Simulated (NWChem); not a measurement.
|  | SMILES | formula | geometry optimised at |
|---|---|---|---|
| A | BrC(F)Br | CHBr2F | PBE0/def2-SVP |
| B | C=NC | C2H5N | PBE0/def2-SVP |
| C | O=[Si]=O | SiO2 | PBE0/def2-SVP |
| D | Cl[Si](C)(Cl)Cl | CH3Cl3Si | PBE0/def2-SVP |

Problem. Rank by dipole moment, lowest first, as NWChem gives it at LDA (Slater exchange, VWN5)/def2-TZVPD.

Solution. C (0.00 D), A (1.08 D), B (1.43 D), D (2.04 D)
